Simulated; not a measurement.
Consider the atomization: `C[O][SnH]([Cl])[S]C` → 2 C• + Cl• + 7 H• + O• + S• + Sn•.

Computed with an electronic-structure code on PBE0-D4/def2-TZVP structures; ΔE is electronic, products minus reactants. CCSD(T)/CBS is the MP2 limit (def2-TZVPP, def2-QZVPP) plus CCSD(T) − MP2 in def2-TZVPP, frozen cores. This one scheme is used for every species, atoms too. No spin–orbit coupling; open shells (•) take unrestricted orbitals. Spin–orbit coupling would lower the free atoms: a little for C, Cl, O, S; strongly for Sn. def2 core potentials past Kr. For Sn outer-core shells are correlated without core-valence functions, so the limit isn't a true one: a few kJ/mol of doubt a bond, and 10 to 20 or more in all where bonds break to atoms. One conformer a species, not always the lowest.

`C[O][SnH]([Cl])[S]C`:

Z-matrix (Å, degrees):
```
C
O 1 1.411
H 1 1.096 2 111.8
H 1 1.097 2 112.4 3 122.1
H 1 1.093 2 107.7 3 -118.8
Sn 2 1.945 1 120.6 3 -67.6
S 6 2.380 2 107.6 1 -56.7
Cl 6 2.337 2 108.1 1 58.0
H 6 1.697 2 106.3 1 174.2
C 7 1.819 6 101.1 2 150.1
H 10 1.088 7 111.2 6 -52.5
H 10 1.089 7 111.5 6 71.0
H 10 1.090 7 105.7 6 -170.8
```

```csv
species,CCSD(T)/CBS(def2) energy (Eh)
`C[O][SnH]([Cl])[S]C`,-1227.14417
C•,-37.79194
Cl•,-459.70966
H•,-0.50000
O•,-75.00631
S•,-397.67955
Sn•,-213.97081
```

(1) Work out ΔE.

Largest T1 diagnostic among the species: 0.013.

Results:

(1) ΔE = 7 × (-0.50000) + 2 × (-37.79194) + (-459.70966) + (-75.00631) + (-397.67955) + (-213.97081) − (-1227.14417) = 1.69396 Eh = +1063.0 kcal/mol.

From PBE to PBE0 (25 % exact exchange), in def2-TZVPP and without D4, ΔE moves by −18.2 kcal/mol: exact exchange takes away binding that semilocal exchange gives to molecules. In def2-TZVPP, CCSD(T) changes the Hartree–Fock value by +277.3 kcal/mol (the triples alone add +18.4 kcal/mol) and MP2 changes it by +290.9 kcal/mol; breaking electron pairs costs correlation energy, which Hartree–Fock lacks. The D4 term adds +13.8 kcal/mol with B3LYP and +7.4 kcal/mol with PBE0; it sums over pairs of atoms, weighted by their polarisabilities, and B3LYP, whose exchange is more repulsive, gets the larger term.

B3LYP here is the variant with VWN-RPA as its local correlation; programs differ in this.

For atomizations the MP2-based limit and the directly extrapolated one differ by several kJ/mol either way, and by 10 to 25 for some Ge, Se and Sn compounds, so smaller differences from it don't rank the levels.

Wall times of runs on species here (13 atoms): PBE0-D4/def2-TZVPP single point, 3 s; MP2/def2-QZVPP single point, 5.5 s; CCSD(T)/def2-TZVPP single point, 8 s; PBE0-D4/def2-TZVP relaxation, 43 s. They ran on one NVIDIA H100 GPU, with 2 threads of AMD EPYC 7R13. The hosts and some GPUs were shared, so the times are rough. The program was a development build.
